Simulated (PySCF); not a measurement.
Method used: core-valence-separated Tamm–Dancoff BHandHLYP/aug-pcX-1 (pcseg-1 on H, def2-SVPD on Si) in PySCF, non-relativistic, gas phase, PBE0-D3(BJ)/def2-SVP geometry. Absolute energies from this functional tend to lie a few eV below measured edges; no shift was applied.

Main lines of an unknown, eV (oscillator strength): C K: 283.5 (0.056), 284.5 (0.068), 284.7 (0.028), 284.9 (0.036), 285.6 (0.014); O K: 533.8 (0.016), 534.2 (0.015), 534.4 (0.003), 535.2 (0.002), 535.5 (0.003). Listed: the first five lines at most of each edge with a tenth or more of its strongest line's intensity; roots within 0.03 eV on the same or equivalent atoms are summed. Only the lowest roots were sought, and the top ones are left out.

**Question.** Which candidate gives them?
A. `O([SiH3])C[C@]12C[C@@H]2C1`
B. `CC#C[Si@@H](O)CC`
C. `C=C/C=C\O[SiH2]C`
D. `CO/C=C/[C@@H]1C[SiH2]1`

**Answer.** D. 

- `CO/C=C/[C@@H]1C[SiH2]1`: C K: 283.5 (0.056), 284.5 (0.068), 284.7 (0.028), 284.9 (0.036), 285.6 (0.014); O K: 533.8 (0.016), 534.2 (0.015), 534.4 (0.003), 535.2 (0.002), 535.5 (0.003). First C line listed at 283.5 eV, hole on the alkene CH carbon (1s→π*); first O line listed at 533.8 eV, hole on the ether oxygen.
- `C=C/C=C\O[SiH2]C`: C K: 282.3 (0.056), 282.7 (0.051), 283.0 (0.050), 284.2 (0.067), 285.6 (0.009); O K: 532.8 (0.012), 533.3 (0.011), 534.2 (0.004), 534.8 (0.003), 535.2 (0.012). First C line listed at 282.3 eV, hole on the terminal =CH2 carbon (1s→π*); first O line listed at 532.8 eV, hole on the silyl ether oxygen.
- `CC#C[Si@@H](O)CC`: C K: 282.9 (0.046), 282.9 (0.049), 283.3 (0.058), 283.5 (0.059), 285.2 (0.011); O K: 531.7 (0.017), 533.4 (0.026), 533.8 (0.006), 534.3 (0.009), 534.6 (0.008). First C line listed at 282.9 eV, hole on the alkyne carbon (1s→π*); first O line listed at 531.7 eV, hole on the silanol oxygen.
- `[SiH3]OC[C@]12C[C@H]1C2`: C K: 286.0 (0.031), 286.1 (0.038), 286.2 (0.026), 286.2 (0.021), 286.2 (0.083); O K: 532.5 (0.010), 533.8 (0.011), 534.0 (0.011), 534.2 (0.011), 534.4 (0.015). First C line listed at 286.0 eV, hole on the sp3 carbon at a ring junction; first O line listed at 532.5 eV, hole on the silyl ether oxygen.

One conformer each; other structures than these candidates weren't tested.

Shape of the structure used: `[CH3:1][O:2]/[CH:3]=[CH:4]/[C@@H:5]1[CH2:6][SiH2:7]1`: C1–O2–C3–C4 1°, C3–C4–C5–C6 -9°.

Cost: 4 timed runs behind this (inputs of 17 atoms) needed 30 to 65 s of wall time each, on one thread of Arm Neoverse N1 or Arm Neoverse V2. The hosts were shared with other jobs.
